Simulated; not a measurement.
Reactions of C2H6BNSe, SMILES `CBNC=[Se]`.

Gas-phase electronic energies from the program, PBE0-D4/def2-TZVP geometries. CBS: MP2 limit from def2 TZ/QZ plus the TZ coupled-cluster correction, frozen cores. This one scheme is used for every species. DFT in def2-TZVPP. def2 core potentials past Kr. For Se, Te outer-core shells are correlated without core-valence functions, which leaves a few kJ/mol of doubt a bond. Scalar relativity is left out up to krypton. One conformer a species, not always the lowest.

```tsv
reaction	MP2/CBS(def2) (kJ/mol)	r2SCAN-D4 (kJ/mol)	CCSD(T)/CBS(def2) (kJ/mol)
`CBNC=[Se]` + acetic acid → `CBOC(C)=O` + `NC=[Se]`	10	4	8
`CBNC=[Se]` + H₂Te → `[Se]=C[TeH]` + `CBN`	-4	13	6
`CBNC=[Se]` + `NC[SiH3]` → `CBNC[SiH3]` + `NC=[Se]`	-29	-36	-28
`CBNC=[Se]` + HCl → `CBCl` + `NC=[Se]`	17	9	20
`CBNC=[Se]` + dimethylamine → `CBN(C)C` + `NC=[Se]`	-33	-36	-31
`CBNC=[Se]` + HCl → `ClC=[Se]` + `CBN`	44	50	48
`CBNC=[Se]` + `N[SiH3]` → `CBN[SiH3]` + `NC=[Se]`	-14	-20	-14
```

Largest T1 diagnostic: 0.017, for `CBNC=[Se]`.

Wall-clock times of runs on species here: PBE0-D4/def2-TZVP vibrational analysis (15 runs), 1.5 s to 7.5 min each. They ran on 2 to 4 threads of various Arm Neoverse and Intel Xeon processors (where recorded), plus one NVIDIA H100 GPU for one of the runs. Some shared hosts and GPUs; development build.
